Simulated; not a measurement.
Question: The radium ion Ra13+ is in [Xe] 4f14 5d7. Calculated with a radial shooting solver on a logarithmic mesh with Libxc functionals: scalar-relativistic Kohn-Sham, PBEsol, spin-polarised, spherical densities, finite nucleus; Fermi nuclear charge, rms radius of each element as measured or else 0.836 A^(1/3) + 0.57 fm. Open shells are filled with parallel spins first. One electron is removed from 5p, 5s, 5d, 4f in turn, with full relaxation. Which removal costs least, and what does each cost?

Answer: 5d 276.68 eV; 5p 374.40 eV; 5s 461.39 eV; 4f 509.09 eV. The 5d electron leaves first.

Cost: 5 timed runs behind this needed 0.2 to 0.21 s of wall time each (median 0.2 s), on one thread (processor not recorded).
